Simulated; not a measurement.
Values are calculated unless marked as measured or tabulated.
All-electron atom: the uranium ion U45+ in [Kr] 4d10 4f1 (the NIST ground configuration). Level of theory: non-relativistic Kohn-Sham, LB94 model potential, spin-polarised, spherical densities, point nucleus; open shells are filled with parallel spins first (spin-orbit coupling, left out, can overturn this in heavy ions); relativity is left out, which matters for an element this heavy (a radial shooting solver on a logarithmic mesh with Libxc functionals).

Normalised radial functions P(r) = r R(r), r in bohr:

r,4d up
0.0008839,0.0000
0.001124,0.0000
0.001429,0.0001
0.001816,0.0002
0.002309,0.0003
0.002935,0.0006
0.003731,0.0013
0.004743,0.0026
0.006029,0.0051
0.007665,0.0100
0.009744,0.0193
0.01239,0.0366
0.01575,0.0679
0.02002,0.1227
0.02565,0.2178
0.03261,0.3630
0.04146,0.5713
0.0527,0.8344
0.067,1.1025
0.08517,1.2639
0.1083,1.1549
0.1376,0.6323
0.175,-0.2874
0.2224,-1.3089
0.2828,-1.9493
0.3595,-1.8886
0.457,-1.2672
0.5809,-0.5696
0.7385,-0.1583
0.9388,-0.0242

4d up: eigenvalue -2512.9 eV, 1 radial node at r = 0.164 bohr, <r> = 0.325 bohr, 90 % of the charge inside 0.473 bohr.

Run time: the calculation behind this took 0.16 s of wall time on one thread (processor not recorded).
